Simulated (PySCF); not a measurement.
**Highest orbital energy against ionisation energy along the noble gases**

Calculated with PySCF 2.14, no spin-orbit coupling. Each cell gives −ε(HOMO) / ΔSCF in eV; NIST values include spin-orbit coupling, (s) semi-empirical, (t) theoretical.

| species | UHF | LDA | PBE | PBE0 | r2SCAN | NIST (lowest levels) |
| --- | --- | --- | --- | --- | --- | --- |
| He⁺ (def2-TZVPPD, non-relativistic) | 54.372 / 54.372 | 41.084 / 52.795 | 42.022 / 54.208 | 45.150 / 54.287 | 43.197 / 54.381 | 54.418 (t) |
| Ne⁺ (def2-TZVPPD, non-relativistic) | 42.101 / 39.287 | 31.224 / 41.423 | 31.234 / 41.139 | 34.218 / 41.008 | 32.022 / 41.138 | 40.963 |
| Ar⁺ (def2-TZVPPD, non-relativistic) | 27.623 / 26.362 | 21.599 / 27.824 | 21.555 / 27.602 | 23.345 / 27.610 | 21.989 / 27.665 | 27.630 |
| Kr⁺ (def2-TZVPPD, non-relativistic) | 24.208 / 23.234 | 19.179 / 24.609 | 19.052 / 24.308 | 20.614 / 24.349 | 19.468 / 24.429 | 24.360 |
| Xe⁺ (def2-TZVPPD with the def2 core potential (28 electrons), ECP) | 20.863 / 20.073 | 16.728 / 21.361 | 16.574 / 21.051 | 17.910 / 21.103 | 16.922 / 21.116 | 20.975 (s) |
| Rn⁺ (def2-TZVPPD with the def2 core potential (60 electrons), ECP) | 19.562 / 18.839 | 15.790 / 20.162 | 15.595 / 19.824 | 16.844 / 19.864 | 15.902 / 19.816 | 18.99 ± 0.06 (t) |

Q: How far is −ε(HOMO) from ΔSCF on average for each method, and why?

A: UHF 1.09 eV; LDA -7.09 eV; PBE -7.02 eV; PBE0 -5.02 eV; r2SCAN -6.51 eV. Hartree-Fock orbital energies lack relaxation and so exceed the ΔSCF value; semilocal functionals have convex E(N) from self-interaction, so their HOMO lies far too high; exact exchange moves hybrids part of the way back.
